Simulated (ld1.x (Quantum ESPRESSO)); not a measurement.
O (Z = 8): TM pseudisation with PBE, fully relativistic reference atom.

```json
{"Element": "oxygen", "Generator": "ld1.x (Quantum ESPRESSO) 7.5", "Type": "norm-conserving Troullier–Martins (Kleinman–Bylander form)", "Functional": "PBE", "Relativity": "fully relativistic", "Frozen core": "none", "Valence charge": "8", "Reference configuration": "1s2 2s2 2p4", "Partial waves": "2p (bound): rc 1.40 bohr; 3d channel at 0.4 Ry: rc 1.10 bohr; 1s (bound): rc 0.30 bohr", "Local potential": "the s channel", "Core correction": "none"}
```

Open shells are filled in proportion to 2j + 1 (rel_dist='average').

Occupied shells without a wave of their own: 2s. They enter only through the test configuration that unscreens the potential.

All-electron outer shells of the reference configuration (PBE, scalar-relativistic, ld1.x):

| shell | level (eV) | outermost node (bohr) | outermost maximum (bohr) |
| --- | --- | --- | --- |
| 1s | -514.70 | – | 0.13 |
| 2s | -23.96 | 0.28 | 0.87 |
| 2p | -9.03 | – | 0.82 |

Results:

| Item | Value |
| --- | --- |
| Largest excitation error | +2065 meV (all-electron minus pseudo) for 1s1 2s2 2p4, out of 7 test configurations |

A Bessel basis up to 400 Ry misses an occupied level by 1.67 Ry, so cutoffs and ghosts were not judged. The potential misses its own reference levels by up to 0.6 eV.

Generation and tests took about 2.6 s on one core of a shared server CPU.
